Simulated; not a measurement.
input.yaml

```yaml
crystal:
  periodic: [false, false, false]
  atoms:
    - { symbol: B, position_ang: [0.0, 0.0, 0.0] }
    - { symbol: H, position_ang: [0.0, 0.0, 1.54] }
    - { symbol: F, position_ang: [1.1431, 0.0, -0.66] }
    - { symbol: F, position_ang: [-1.1431, 0.0, -0.66] }
    - { symbol: "N", position_ang: [0.0773, -1.7539, 0.5833] }
    - { symbol: H, position_ang: [-0.441, -2.5119, 0.0539] }
    - { symbol: H, position_ang: [0.64, -2.0009, 1.4471] }
    - { symbol: H, position_ang: [0.0395, -0.8969, 1.5631] }
basis:
  gaussian: { orbitals: cc-pVDZ }
hamiltonian:
  xc: b3lyp
relax:
  f_tol: 0.15
  max_steps: 25
  restrain:
    - { distance: [0, 4], at: 1.55, k: 30.0 }
    - { distance: [7, 1], at: 0.66, k: 30.0 }
    - { distance: [0, 1], at: 2.39, k: 30.0 }
    - { distance: [7, 4], at: 2.26, k: 30.0 }
output:
  orbitals: {}
```

Launched with:

```bash
$ dft run input.yaml --threads 2 --pin off --max-ram 3072MiB --backend cpu --events-out ev --progress --plain --runs-dir out
```

Hardware: 2 threads of Arm Neoverse V2, with other jobs on the host.

**Question.** Roughly how long does this run take, and how much memory?

**Answer.** 14 s, with a peak of 0.13 GiB, for 11 ionic steps.
